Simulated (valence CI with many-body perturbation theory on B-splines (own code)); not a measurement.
In XVII: what the settings do

Computed by configuration interaction combined with many-body perturbation theory (CI+MBPT): five valence electrons over a frozen Dirac-Fock core [Ar] 3d10, radial functions for each j: 6 s, 6 p, 5 d, 3 f, 1 g, with the one-electron correlation potential Σ1 (screened to all orders), the two-electron term Σ2, the three-electron term Σ3, Breit, model QED; selected single and double excitations, second order for the rest, scaled by the run's own slope (own B-spline code, finite nucleus).

No measured levels were compared; by estimate levels hold to about 250 cm⁻¹ or 0.2 % of their energy and the worst to 1 %, as in measured heavy ions of charge 2 to 7; those with d or f electrons hold less well. Among the levels kept, up to 870 cm⁻¹ of a level comes from second order outside the variational space, and about a tenth of that is noise between levels of different J, which matters for small intervals.

The reference run has the lowest level 4s²4p³ ⁴S°_3/2 and an ionisation energy of 426.472 eV. Its largest variational space holds 9991 state functions.

Names give the largest LS component (configuration and term), which can be under half, so a name can repeat, a term be missing and a line seem to break the LS rules; names also repeat where a configuration has a term twice. Letters in brackets count levels of one name in rising energy.

Changed runs:
A. scale of Σ1 1 → 0; orbitals per symmetry with explicit Σ2 and valence Breit (the others get mean screening factors) 5 → 3
B. correlating orbitals by l 3 3 3 2 1 → 4 4 4 4 3
C. scale of Σ1 1 → 0.8; Breit term on → off
D. scale of Σ1 1 → 3 (bad on purpose)

Excitation energies of the reference run in cm⁻¹, and shifts in cm⁻¹:

| Level | Reference | A | B | C | D |
| --- | --- | --- | --- | --- | --- |
| 4s²4p³ ²D°_3/2 | 58040 | -523 | -0.1 | +694 | +1086 |
| 4s²4p³ ²D°_5/2 | 77150 | -595 | -18 | +838 | +1240 |
| 4s²4p³ ²P°_1/2 | 104934 | -615 | -38 | +760 | +1302 |
| 4s²4p³ ²P°_3/2 | 160271 | -1248 | -21 | +1642 | +2593 |
| 4s4p⁴ ⁴P_5/2 | 374110 | -879 | +31 | -53 | +1733 |
| 4s4p⁴ ⁴P_3/2 | 414235 | -1160 | +29 | +295 | +2301 |
| 4s4p⁴ ⁴P_1/2 | 419778 | -1134 | +18 | +215 | +2265 |
| 4s4p⁴ ²D_3/2 | 464334 | -1271 | +2.5 | +516 | +2560 |
| 4s4p⁴ ²D_5/2 | 482881 | -1465 | -1.0 | +827 | +2963 |
| 4s4p⁴ ²S_1/2 [a] | 521505 | -1405 | -27 | +650 | +2868 |
| 4s4p⁴ ²P_3/2 | 530261 | -1317 | -18 | +865 | +2633 |
| 4s²4p²4d ⁴F_3/2 | 554018 | -526 | -37 | +778 | +1018 |
| Ionisation energy (eV) | 426.472 | -1.125 | +0.010 | -0.058 | +2.308 |

Time and hardware: 5 timed runs behind this took 44 to 55 s of wall time each (median 50 s), on one thread of Arm Neoverse V1. The hosts were shared with other jobs, which can slow a run.
